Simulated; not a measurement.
A set of 12 reactions (group exchange), with CCSD(T)/CBS values in kJ/mol:

```json
{"reaction": "`C[Se][AlH][F]` + `[CH3][GaH2]` → `[CH3][GaH][Se]C` + `[F][AlH2]`", "ΔE": "-1.6"}
{"reaction": "`CCCCCO` + `FC[SiH3]` → `OCC(F)[SiH3]` + `CCCC`", "ΔE": "-19.0"}
{"reaction": "`N=C1OB1N` + `C[SiH3]` → `N=C1OB1[SiH3]` + CH₃NH₂", "ΔE": "198.8"}
{"reaction": "`C[CH](C)[Al]([OH])[OH]` + `[NH2][GeH2][OH]` → `[CH3][GeH]([NH2])[OH]` + `C[CH2][Al]([OH])[OH]`", "ΔE": "-57.6"}
{"reaction": "`[SeH][SnH2][SeH]` + `C[SiH2]N` → `C[SiH](N)[SeH]` + `[SeH][SnH3]`", "ΔE": "11.2"}
{"reaction": "`O=CN[SiH3]` + `[SiH3]C1O[SiH2]1` → `O=CC1([SiH3])O[SiH2]1` + `N[SiH3]`", "ΔE": "33.3"}
{"reaction": "`C=N[CH2][GeH3]` + `CN1C=C1` → `[GeH3][N]1C=C1` + `C=NCC`", "ΔE": "-28.1"}
{"reaction": "`BCBCl` + `F[SiH3]` → `BCB[SiH2]F` + HCl", "ΔE": "121.4"}
{"reaction": "`C[O][Zn][O][SiH3]` + `CC[SiH2]O` → `O[SiH2]CC[SiH3]` + `C[O][Zn][OH]`", "ΔE": "116.6"}
{"reaction": "`CC1(C)CCCCC1` + `C#[C][GeH2][F]` → `C#[C][GeH]([CH3])[F]` + `CC1CCCCC1`", "ΔE": "-40.6"}
{"reaction": "`N[SiH]([AlH2])[SiH3]` + `C=C(O)OC` → `CO[SiH](N)[SiH3]` + `C=[C](O)[AlH2]`", "ΔE": "-138.4"}
{"reaction": "`OB1OC1S` + `CC=O` → `SC1BO1` + `O=CCO`", "ΔE": "196.2"}
```

Isolated molecules relaxed with PBE0-D4/def2-TZVP; ΔE leaves out vibrations. CCSD(T)/CBS adds triple-zeta CCSD(T) − MP2 to the extrapolated MP2 energy (def2 sets, frozen cores). This one scheme is used for every species. Functionals use def2-TZVPP. B3LYP here is the variant with VWN-RPA as its local correlation; programs differ in this. Elements past krypton have def2 core potentials. For Ga, Ge, Se, Sn outer-core shells are correlated without core-valence functions, which leaves a few kJ/mol of doubt a bond. Scalar relativity is left out up to krypton. Each species was taken in one conformer, which may not be the lowest.

Question: Give the mean, mean absolute and largest difference (level minus CCSD(T)/CBS, kJ/mol) for: PBE-D4, PBE0-D4, B3LYP-D4, ωB97X-V, B2PLYP, PBE0, B3LYP, MP2/def2-TZVPP, SCS-MP2/def2-TZVPP, HF/def2-QZVPP, MP2/def2-QZVPP, HF/CBS(def2), MP2/CBS(def2), CCSD/CBS(def2). (An estimate is asked.)

Answer: the program gave:
```json
{"level": "PBE-D4", "mean": "-0.2", "mean absolute": "7.4", "largest": "28.2"}
{"level": "PBE0-D4", "mean": "1.5", "mean absolute": "5.7", "largest": "25.8"}
{"level": "B3LYP-D4", "mean": "0.8", "mean absolute": "2.3", "largest": "5.4"}
{"level": "ωB97X-V", "mean": "0.9", "mean absolute": "3.2", "largest": "10.7"}
{"level": "B2PLYP", "mean": "1.7", "mean absolute": "3.2", "largest": "6.6"}
{"level": "PBE0", "mean": "2.2", "mean absolute": "5.9", "largest": "27.3"}
{"level": "B3LYP", "mean": "2.0", "mean absolute": "4.1", "largest": "-11.7"}
{"level": "MP2/def2-TZVPP", "mean": "1.5", "mean absolute": "3.9", "largest": "10.7"}
{"level": "SCS-MP2/def2-TZVPP", "mean": "1.4", "mean absolute": "3.4", "largest": "9.7"}
{"level": "HF/def2-QZVPP", "mean": "5.6", "mean absolute": "8.7", "largest": "37.9"}
{"level": "MP2/def2-QZVPP", "mean": "1.5", "mean absolute": "3.6", "largest": "10.3"}
{"level": "HF/CBS(def2)", "mean": "5.7", "mean absolute": "8.7", "largest": "38.1"}
{"level": "MP2/CBS(def2)", "mean": "1.3", "mean absolute": "3.6", "largest": "10.6"}
{"level": "CCSD/CBS(def2)", "mean": "0.6", "mean absolute": "1.2", "largest": "4.9"}
```

The largest T1 diagnostic in the set is 0.017, for `C[O][Zn][OH]` (customary mark 0.02).

CCSD(T)/CBS is a level of theory with its own doubt, and the functionals carry their triple-zeta basis error, so these figures describe this set and don't rank the functionals.

Wall times of runs on species here (2 to 24 atoms): PBE-D4/def2-TZVPP single point (48 runs), 0.25 to 18 s each on 2 to 5 threads, plus one NVIDIA H100 GPU for 7 of the runs; B3LYP-D4/def2-TZVPP single point (48 runs), 0.25 to 22 s each on 2 to 5 threads, plus one NVIDIA H100 GPU for 7 of the runs; wB97X-V/def2-TZVPP single point (48 runs), 0.6 to 29 s each on 2 to 5 threads, plus one NVIDIA H100 GPU for 7 of the runs; MP2/def2-QZVPP single point (40 runs), 3.5 to 54 s each on 2 to 5 threads, plus one NVIDIA H100 GPU for 7 of the runs; PBE0-D4/def2-TZVP relaxation (48 runs), 0.65 to 76 s each on 2 to 5 threads, plus one NVIDIA H100 GPU for 7 of the runs; PBE0-D4/def2-TZVP vibrational analysis (37 runs), 1.5 s to 3.6 min each on 2 to 4 threads, plus one NVIDIA H100 GPU for 2 of the runs. They ran on various AMD EPYC, Arm Neoverse and Intel Xeon processors (where recorded). Some hosts and some GPUs were shared, so the times are rough. The program was a development build.
